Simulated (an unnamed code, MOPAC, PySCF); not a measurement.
Noncovalent pair: NH3 (SMILES N) (first 4 atoms) with CHF3 (SMILES FC(F)F); geometry from B3LYP-D3(BJ)/def2-TZVP, rigid monomers moved along the line of their centres of mass till N1···H9 is 2.60 Å.
(charge 0, multiplicity 1):
```xyz
9

N     -0.073    -0.100     0.029
H      0.720    -0.606    -0.349
H     -0.911    -0.581    -0.278
H     -0.078     0.817    -0.403
F      1.299     0.500     4.129
C      0.076     0.122     3.713
F     -0.814     1.019     4.178
F     -0.204    -1.068     4.277
H      0.035     0.059     2.624
```

Monomers are frozen at their geometry in the pair; levels with a basis set take the counterpoise correction.

Cores are frozen in the correlated methods. CBS: X⁻³ extrapolation of the correlation energy, Hartree–Fock from the larger set. Rows in 6-31G* carry no dispersion term and start afresh at each structure (6-31G* with six Cartesian d functions). MP2/6-31G* freezes PySCF's default core. The state that PM3, PM7 reach isn't checked; PM7 holds dispersion and hydrogen-bond terms.

The values were computed with the unnamed code; MOPAC for PM3, PM7 (differences of heats of formation); PySCF for 6-31G* rows, the dispersion terms. Each number belongs to the level named beside it.

| level | interaction energy (kcal/mol) |
|---|---|
| PM3 | -1.98 |
| PM7 | -4.38 |
| PBE-D4/def2-TZVPPD | -4.14 |
| B3LYP/def2-TZVPPD | -3.48 |
| PBE0/def2-TZVPPD | -3.83 |
| PBE0-D4/def2-TZVPPD | -4.24 |
| MP2/6-31G* | -4.15 |
| MP2/aug-cc-pVTZ | -3.90 |
| MP2/CBS(aug-cc-pVDZ, aug-cc-pVTZ) + ΔCCSD(T)/aug-cc-pVDZ | ___ |

Question: Complete the blanks.

Answer: 
- MP2/CBS(aug-cc-pVDZ, aug-cc-pVTZ) + ΔCCSD(T)/aug-cc-pVDZ, interaction energy (kcal/mol): -4.01
